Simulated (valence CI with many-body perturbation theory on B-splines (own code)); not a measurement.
Cf90+: magnetic and hyperfine properties of the levels

Computed by relativistic CI+MBPT: six valence electrons over a frozen Dirac-Fock core [He], radial functions for each j: 9 s, 9 p, 8 d, 6 f, 3 g, 1 h, with the one-electron correlation potential Σ1 (screened to all orders), the two-electron term Σ2, the three-electron term Σ3, Breit, model QED; selected single and double excitations, second order for the rest, scaled by the run's own slope (own B-spline code, finite nucleus).

The last digits are not significant, and no measured levels were compared; by estimate large intervals hold to a few tenths of a per cent, small ones and those within an open d or f shell to about a per cent. Among the levels kept, up to 1800 cm⁻¹ of a level comes from second order outside the variational space, and about a tenth of that is noise between levels of different J, which matters for small intervals.

A/g_I is the dipole constant over the nuclear g factor μ/I (μ in nuclear magnetons, uniformly magnetised nucleus), B/Q the quadrupole constant per barn. Both hold the static response of the core; the bare values leave it out. Large factors of s and p1/2 electrons are usually good to 5 to 10 %; those of open d and f shells near neutrality can be off by tens of per cent, and small factors of p3/2, d and f electrons come from cancelling terms and can be off by a factor of two or in sign, in half-filled shells by more. B is blank for J = 1/2, where it vanishes, and for nearly pure S terms. Energies count from the lowest level. Levels with J = 0 are left out.

Levels are named by their leading jj configuration (3d3/2^4 stands for four electrons in 3d with j = 3/2), which in mixed levels can hold well under half, so a name can repeat and another be missing. Letters in brackets count levels of one name in rising energy.

```
                             Level  E (eV)      g  A/g_I (MHz)  A/g_I bare  B/Q (MHz/b)  B/Q bare
        (2s^2 2p1/2^2 2p3/2^2) J=2       0  1.272      2090000     2120000       107000    107000
          (2s^2 2p1/2 2p3/2^3) J=1    5420  1.445     -6460000    -6390000     -2200000  -2200000
          (2s^2 2p1/2 2p3/2^3) J=2    5435  1.092     1.07e+07    1.07e+07     -4510000  -4520000
          (2s 2p1/2^2 2p3/2^3) J=2    6065  1.430     2.67e+07    2.65e+07     -4380000  -4380000
          (2s 2p1/2^2 2p3/2^3) J=1    6195  1.117    -2.26e+07   -2.23e+07     -2020000  -2020000
            (2s 2p1/2 2p3/2^4) J=1   11556  1.231     6.88e+07    6.82e+07      -171000   -171000
       (2s^2 2p1/2^2 2p3/2 3s) J=2   14950  1.447      8790000     8770000      4380000   4380000
       (2s^2 2p1/2^2 2p3/2 3s) J=1   14963  1.100     -4590000    -4490000      2200000   2210000
    (2s^2 2p1/2^2 2p3/2 3p1/2) J=2   15145  1.114      4310000     4330000      4340000   4350000
    (2s^2 2p1/2^2 2p3/2 3p1/2) J=1   15146  1.433      -121000      -64800      2180000   2180000
    (2s^2 2p1/2^2 2p3/2 3p3/2) J=3   16709  1.291      1370000     1390000      5760000   5770000
    (2s^2 2p1/2^2 2p3/2 3p3/2) J=1   16711  1.295      1360000     1390000     -2300000  -2300000
    (2s^2 2p1/2^2 2p3/2 3p3/2) J=2   16754  1.288      1370000     1400000        48400     48500
    (2s^2 2p1/2^2 2p3/2 3d3/2) J=2   16881  1.014      1230000     1250000          956       975
    (2s^2 2p1/2^2 2p3/2 3d3/2) J=3   16890  1.030      1230000     1250000      4600000   4610000
    (2s^2 2p1/2^2 2p3/2 3d3/2) J=1   16898  1.032      1230000     1250000     -1850000  -1850000
    (2s^2 2p1/2^2 2p3/2 3d5/2) J=4   17225  1.212       862000      877000      4610000   4620000
    (2s^2 2p1/2^2 2p3/2 3d5/2) J=2   17242  1.192       285000      288000     -3040000  -3050000
    (2s^2 2p1/2^2 2p3/2 3d5/2) J=3   17262  1.196       702000      713000      -906000   -907000
    (2s^2 2p1/2^2 2p3/2 3d5/2) J=1   17283  1.093     -1370000    -1400000       507000    508000
   (2s^2 2p1/2 2p3/2^2 3s) J=2 [a]   20359  1.553      2960000     2960000       153000    153000
   (2s^2 2p1/2 2p3/2^2 3s) J=1 [a]   20377  1.271    -1.32e+07   -1.31e+07        39800     39800
       (2s^2 2p1/2 2p3/2^2 3s) J=3   20379  1.268     1.23e+07    1.23e+07        -8410     -8440
   (2s^2 2p1/2 2p3/2^2 3s) J=2 [b]   20394  0.984      6380000     6430000       -42200    -42200
   (2s^2 2p1/2 2p3/2^2 3s) J=1 [b]   20474  1.265     3.27e+07    3.26e+07       -21200    -21200
(2s^2 2p1/2 2p3/2^2 3p1/2) J=1 [a]   20546  1.607     -8720000    -8630000        59800     59900
(2s^2 2p1/2 2p3/2^2 3p1/2) J=2 [a]   20553  1.162      4570000     4590000         8500      8500
    (2s^2 2p1/2 2p3/2^2 3p1/2) J=3   20565  1.046      9340000     9340000       -32400    -32400
(2s^2 2p1/2 2p3/2^2 3p1/2) J=2 [b]   20642  1.267      3300000     3330000        93200     93300
(2s^2 2p1/2 2p3/2^2 3p1/2) J=1 [b]   20653  0.597     2.38e+07    2.37e+07        -4800     -4800
       (2s 2p1/2^2 2p3/2^2 3s) J=3   20919  1.495     2.30e+07    2.29e+07       281000    281000
   (2s 2p1/2^2 2p3/2^2 3s) J=2 [a]   20967  1.328     2.27e+07    2.26e+07       143000    143000
```

Time and hardware: the calculation behind this took 3.9 min on one thread of Intel Xeon at 2.3 GHz. The host was shared with other jobs.
